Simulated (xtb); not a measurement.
xtb input:

```bash
xtb mol.xyz --gfn 1 --sp --chrg -1 --uhf 0
```
mol.xyz:
```
3

Cu     0.00000000     0.00000000     0.00000000
F     -0.00000000    -0.00000000    -1.81163028
F      0.00000000     0.00000000     1.81163028
```

Task: Which total energy does the run end on?

Result: -15.07997 Eh (GFN1-xTB).
